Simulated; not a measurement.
Reactions of `[CH3][Ge]([OH])([OH])[F]`.

Calculated with an electronic-structure code (gas phase, PBE0-D4/def2-TZVP geometries, no zero-point term in ΔE). CBS: MP2 limit from def2 TZ/QZ plus the TZ coupled-cluster correction, frozen cores. This one scheme is used for every species. Functionals use def2-TZVPP. Triplets are unrestricted, without spin–orbit coupling. For Ge outer-core shells are correlated without core-valence functions, which leaves a few kJ/mol of doubt a bond. Scalar relativity is left out up to krypton. Each species was taken in one conformer, which may not be the lowest.

| reaction | CCSD(T)/CBS(def2) (eV) |
| --- | --- |
| `[CH3][Ge]([OH])([OH])[F]` + GeH₄ → `[CH3][Ge]([OH])([OH])[GeH3]` + H–F | 0.62 |
| `[CH3][Ge]([OH])([OH])[F]` + `[AlH3]` → `[OH][GeH]([OH])[F]` + `[CH3][AlH2]` | 0.09 |
| `[CH3][Ge]([OH])([OH])[F]` → `[CH3][Ge][F]` + `OO` | 5.73 |
| `[CH3][Ge]([OH])([OH])[F]` → `[CH2]` (triplet) + `[OH][GeH]([OH])[F]` | ? |
| `[CH3][Ge]([OH])([OH])[F]` → `CF` + `[OH][Ge][OH]` | 2.33 |

(1) Fill in the missing values. (Estimate.)

Largest T1 diagnostic: 0.015, for `[OH][Ge][OH]`.

Results:

(1) The calculation gave: `[CH3][Ge]([OH])([OH])[F]` → `[CH2]` (triplet) + `[OH][GeH]([OH])[F]`: +5.06 eV.

Wall-clock times of runs on species here: PBE0-D4/def2-TZVP vibrational analysis (11 runs), 1.2 to 91 s each. They ran on 2 to 4 threads of AMD EPYC 7R13 or Intel Xeon 6975P-C (where recorded). Some shared hosts; development build.
